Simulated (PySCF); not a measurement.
Simulated C 1s region for `C=[C]([GaH2])C`, binding energy against the vacuum level.

Every computed line was given a Gaussian of 0.7 eV full width at half maximum and an area set by the number of equivalent atoms; the highest printed point is 100. The calculation used PySCF, delta-SCF UKS SCAN, pcX-2 on the ionised atom, pcseg-1 elsewhere, spin-free X2C.

| binding energy (eV) | intensity |
| --- | --- |
| 289.0 | 0 |
| 289.1 | 1 |
| 289.2 | 2 |
| 289.3 | 4 |
| 289.4 | 9 |
| 289.5 | 17 |
| 289.6 | 30 |
| 289.7 | 47 |
| 289.8 | 66 |
| 289.9 | 84 |
| 290.0 | 96 |
| 290.1 | 100 |
| 290.2 | 97 |
| 290.3 | 88 |
| 290.4 | 79 |
| 290.5 | 71 |
| 290.6 | 65 |
| 290.7 | 59 |
| 290.8 | 51 |
| 290.9 | 42 |
| 291.0 | 31 |
| 291.1 | 21 |
| 291.2 | 13 |
| 291.3 | 7 |
| 291.4 | 3 |
| 291.5 | 1 |
| 291.6 | 1 |
| 291.7 | 0 |

**Question.** How many maxima does the curve show, and how many computed lines lie under it?

**Answer.** The curve has 1 maximum (at 290.1 eV). Under it lie 3 lines from 3 inequivalent carbon sites. At this width some lines have no maximum of their own.

**Question.** Decompose the envelope and assign each component. Numbering: `[CH2:1]=[C:2]([CH3:3])[GaH2:4]`.

**Answer.** 
```csv
position (eV),relative area,line,atoms,environment
290.00,1,C 1s,C2,fully substituted alkene carbon
290.12,1,C 1s,C1,terminal =CH2 carbon
290.71,1,C 1s,C3,allylic carbon
```

**Question.** What are the centre and the root-mean-square width of the whole band?

**Answer.** The area-weighted mean of the lines is 290.28 eV. Their own spread about it is 0.31 eV (rms) and each Gaussian has σ = 0.7/2.355 = 0.30 eV; the variances add, which gives 0.43 eV.

The listed C 1s values span 0.71 eV, from C2 (bonded to C (double bond), C and Ga) to C3 (bonded to C and 3 H). The widest gap between neighbouring values is 0.59 eV, between 290.12 and 290.71 eV. Summing the Pauling electronegativity differences to the bonded atoms, each weighted by its formal bond order, gives -0.74 for the lowest site and -1.05 for the highest; the largest sum, -0.70, belongs to C1, 0.59 eV below the top. The smallest sum, -1.05, belongs to C3, 0.71 eV above the lowest.

The curve has no shake-up lines and no vibrational structure. Geometry: PBE0-D3(BJ)/def2-SVP; no solvent, vibrations or thermal averaging.

On an x86-64 server with one thread, no GPU, shared host, this took 23 s of wall time.
